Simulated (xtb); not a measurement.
Be(I)(Et) (C₂H₅BeI), SMILES C[CH2][Be][I]. All values are semi-empirical tight-binding results from xtb (GFN2-xTB unless named), good for trends rather than for accurate numbers. Geometry: GFN2-xTB. The values are those of a single conformer.

Optimised geometry:

Bond lengths (Å): Be1–I2 2.202, Be1–C3 1.726, C3–C4 1.543, C3–H5 1.096, C3–H6 1.096, C4–H7 1.088, C4–H8 1.088, C4–H9 1.090. Angles (°): I2–Be1–C3 178.8, Be1–C3–C4 114.4, Be1–C3–H5 112.6, Be1–C3–H6 113.6, C4–C3–H5 106.1, C4–C3–H6 106.1, H5–C3–H6 103.0, C3–C4–H7 111.2, C3–C4–H8 111.3, C3–C4–H9 110.6, H7–C4–H8 107.9, H7–C4–H9 107.8, H8–C4–H9 107.8.
Charge 0, spin multiplicity 1.

For metal compounds this method's bond lengths and energies can be far off.

```yaml
point_group_as_xtb_finds_it: Cs
orbital_gap: 5.14 eV
zero_point_energy: 41.2 kcal/mol
G − E(el) at 298.15 K (modified RRHO): 21.3 kcal/mol
```

Computed atomic charges and the Wiberg bond orders between heavy atoms:
charges (e) Be1 0.52, I2 -0.30, C3 -0.24, C4 -0.09, H5 0.02, H6 0.02, H7 0.02, H8 0.02, H9 0.03. Bond orders Be1–I2 1.18, Be1–C3 0.97, C3–C4 1.00.
